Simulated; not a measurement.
Trial structure: [C3H11OSi]+ (intended: SMILES C[Si](C)(C)[OH2+]), positions of Si2 and C4 exchanged.

```xyz
16

C     -0.0229     1.5946    -1.0816
Si     1.6346    -0.2300     1.0189
C     -0.5997    -1.5975    -0.9179
C      0.1841    -0.0491    -0.1753
O     -1.2662     0.2054     1.2812
H      0.6751     1.6633    -1.9124
H      0.1728     2.4483    -0.4362
H     -1.0207     1.7136    -1.4996
H     -0.7133    -2.3877    -0.1779
H      0.0164    -1.9999    -1.7176
H     -1.5810    -1.4000    -1.3454
H      1.4931    -1.0621     1.7053
H      2.5570    -0.4183     0.4755
H      1.7964     0.6678     1.6145
H     -1.1214     0.7156     2.0871
H     -2.2045     0.1359     1.0813
```
Charge +1, spin multiplicity 1.

The numbers are results of PBE0/def2-TZVP, restricted, not measurements.

After 16 energy evaluations the energy has fallen by 1107.3 kJ/mol and it rearranges, SMILES CC(C)([OH2+])[SiH3]. Against the start: Newly counted as bonds: C1–C4 (1.89 → 1.50 Å), C3–C4 (1.89 → 1.50 Å), C4–O5 (2.07 → 1.61 Å). The end point (C1): minimum.

Final geometry:
```xyz
16

C     -0.1123     1.2237    -0.8816
Si     1.5660    -0.2708     0.9504
C     -0.5608    -1.2598    -0.7528
C     -0.0741    -0.0263    -0.0468
O     -1.1692     0.1778     1.1095
H      0.6201     1.1143    -1.6860
H      0.1644     2.1196    -0.3202
H     -1.0878     1.3747    -1.3546
H     -0.6440    -2.1169    -0.0834
H      0.1687    -1.5148    -1.5261
H     -1.5156    -1.0936    -1.2638
H      1.4895    -1.5703     1.6496
H      2.6442    -0.2040    -0.0579
H      1.6141     0.8699     1.9000
H     -1.0279     0.9991     1.6112
H     -2.0755     0.1773     0.7523
```

Another start of this set ends 290.5 kJ/mol lower at this level (the intended structure, SMILES C[Si](C)(C)[OH2+]; Cs). Bonds are judged by distance (1.2 times the sum of covalent radii, 1.32 for bridging hydrogen, 1.5 where pieces are held stiffly; atoms across a flat four-ring of two O, N, S or halogen bridges, and doubly bridged s-block atoms, are not joined).
